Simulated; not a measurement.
Results of a calculation; reference values are marked as such.
Ni II, 27 electrons, occupied as [Ar] 3d8 4p1 (not the ground configuration). Code: a radial shooting solver on a logarithmic mesh with Libxc functionals. Model: scalar-relativistic Kohn-Sham, r2SCAN, spin-polarised, spherical densities, finite nucleus; open shells are filled with parallel spins first; meta-GGA in the generalised Kohn-Sham scheme; Fermi nuclear charge, rms radius 3.7757 fm.

Local quantities along the radius. ELF = 1/(1 + alpha^2) is the electron localisation function; alpha = (tau - tau_W)/tau_unif compares the Pauli kinetic energy density with that of the uniform gas (summed over spins). tau is taken from the large components.

```
   r/bohr * ELF (the largest magnitude, 1, reaches the edge; | marks zero)
 0.002364 |                                                      *
 0.003103 |                                                      *
 0.004105 |                                                      *
 0.005432 |                                                      *
  0.00713 |                                                      *
 0.009433 |                                                      *
  0.01248 |                                                      *
  0.01638 |                                                      *
  0.02168 |                                                      *
  0.02868 |                                                     *
  0.03765 |                                                   *
  0.04981 |                                          *
  0.06591 |                       *
  0.08651 |              *
   0.1145 |                        *
   0.1514 |                                        *
   0.1988 |                                            *
    0.263 |                                  *
    0.348 |           *
   0.4568 |                 *
   0.6044 |                                      *
   0.7997 |                                         *
     1.05 |                                 *
    1.389 |                *
    1.838 |     *
    2.412 |    *
    3.192 |          *
    4.223 |             *
    5.543 |     *
    7.334 |*
    9.704 *
```

On this mesh the ELF has minima near r = 0.087, 0.40, 2.1 bohr, which separate the shells, and maxima near 0.20 (0.82), 0.69 (0.77), 3.7 (0.25).

Self-consistent cycle (total energy in hartree, residual of the potential): 1: -1518.085697, 3e+00; 2: -1519.754484, 2e+00; 3: -1520.219605, 7e-01; 4: -1520.198810, 5e-01; 5: -1520.254333, 2e-01; 6: -1520.261957, 4e-02; 7: -1520.262394, 5e-03; 8: -1520.262402, 9e-04; 9: -1520.262402, 4e-04; 10: -1520.262402, 2e-04; 11: -1520.262402, 2e-05; 12: -1520.262402, 1e-05; 13: -1520.262402, 7e-06; 14: -1520.262402, 4e-07.

Time and hardware: the run behind this needed 0.19 s of wall time on one thread of Intel Xeon Platinum 8375C. The host was shared with other jobs, which can slow a run.
